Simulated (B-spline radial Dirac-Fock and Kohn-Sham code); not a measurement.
# How the binding energies of Rn²⁶⁺ add up

System: Rn²⁶⁺, configuration [Kr] 4d10 4f14; nuclear rms radius 5.6915 fm (A = 222).

These are calculated numbers from a radial finite-basis atomic code; the model is multi-electron Dirac-Fock with separately optimised hole states, Breit and Lamb-shift corrections added in first order. Correlation energy is missing from these numbers. Energies are counted from the vacuum level.

All terms are in eV, carry their sign (relaxation lowers the binding energy) and add up to the binding energy; ⟨r⟩ is the mean radius of the orbital in the initial state.

| subshell | −ε (Koopmans) | relaxation | Breit | QED | binding energy | ⟨r⟩ (bohr) |
| --- | --- | --- | --- | --- | --- | --- |
| 1s | 99800.5 | -83.99 | -379.42 | -201.87 | 99135.2 | 0.015 |
| 2s | 18904.3 | -45.48 | -45.65 | -32.07 | 18781.1 | 0.062 |
| 2p1/2 | 18187.3 | -50.61 | -75.46 | -1.61 | 18059.6 | 0.051 |
| 2p3/2 | 15430.3 | -45.90 | -42.41 | -3.92 | 15338.0 | 0.060 |
| 3s | 5224.8 | -20.97 | -9.05 | -7.59 | 5187.2 | 0.162 |
| 3p1/2 | 4901.8 | -22.27 | -15.19 | -0.63 | 4863.7 | 0.153 |
| 3p3/2 | 4269.3 | -19.79 | -8.04 | -1.07 | 4240.4 | 0.170 |
| 3d3/2 | 3751.8 | -22.94 | -6.91 | 0.49 | 3722.5 | 0.147 |
| 3d5/2 | 3620.3 | -22.09 | -4.62 | 0.15 | 3593.7 | 0.152 |
| 4s | 1786.2 | -4.82 | -2.28 | -2.01 | 1777.1 | 0.354 |
| 4p1/2 | 1642.8 | -4.91 | -3.73 | -0.16 | 1634.0 | 0.354 |
| 4p3/2 | 1479.0 | -3.90 | -1.85 | -0.28 | 1473.0 | 0.385 |
| 4d3/2 | 1246.5 | -4.09 | -1.38 | 0.11 | 1241.2 | 0.384 |
| 4d5/2 | 1215.3 | -3.77 | -0.84 | 0.03 | 1210.7 | 0.394 |
| 4f5/2 | 910.9 | -4.30 | -0.29 | 0.08 | 906.4 | 0.384 |
| 4f7/2 | 903.2 | -4.12 | -0.05 | 0.06 | 899.1 | 0.389 |

For the deepest level, K (1s), the Breit terms make up -0.383 % of the binding energy, QED -0.204 % and orbital relaxation -0.085 %.

Spin-orbit splittings: 2p 2721.6 eV, 3p 623.2 eV, 3d 128.7 eV, 4p 161.0 eV, 4d 30.45 eV, 4f 7.27 eV.

Going to the tabulated ground configuration of the next ion removes an electron from N7 (4f7/2), computed at 899.1 eV. NIST lists 850 ± 40 eV as the ionisation energy of this species (theoretical), -49.09 eV from the computed value.
